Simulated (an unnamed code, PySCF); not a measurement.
Ways to break one bond of FC(F)(F)C(Cl)Cl:

A. FC(F)(F)C(Cl)Cl -> F[C](F)F + Cl[CH]Cl
B. FC(F)(F)C(Cl)Cl → F atom + F[C](F)C(Cl)Cl

Quantity: bond dissociation energy (enthalpy at 298 K, with B3LYP-D3(BJ) rigid-rotor harmonic-oscillator terms from PySCF), kcal/mol. Structures are relaxed separately at B3LYP-D3(BJ)/def2-TZVP in the unnamed code, one conformer each, not searched for the lowest. Cores are frozen in the correlated levels unless marked. Open shells are spin-unrestricted. Spin-orbit coupling is left out. No relativistic terms. CBS marks a two-point X^-3 extrapolation of the correlation energy; Hartree-Fock from the larger set. [CCSD(T)-MP2]/basis is that difference in the basis named.

|  | TPSSh-D4/def2-TZVPD (PySCF + dftd4) | LC-wPBE-D4/def2-TZVPD (unnamed code + dftd4) | B2PLYP-D4/def2-TZVPD (unnamed code + dftd4) | RI-MP2/CBS(cc-pV(T+d)Z,cc-pV(Q+d)Z)+[CCSD(T)-MP2]/cc-pV(T+d)Z (unnamed code) |
|---|---|---|---|---|
| A | 78.2 | 83.8 | 84.1 | … |
| B | 116.5 | 122.8 | 120.8 | … |

Q: What belongs in the gaps?

A: 
- A, RI-MP2/CBS(cc-pV(T+d)Z,cc-pV(Q+d)Z)+[CCSD(T)-MP2]/cc-pV(T+d)Z (unnamed code): 90.8
- B, RI-MP2/CBS(cc-pV(T+d)Z,cc-pV(Q+d)Z)+[CCSD(T)-MP2]/cc-pV(T+d)Z (unnamed code): 126.2
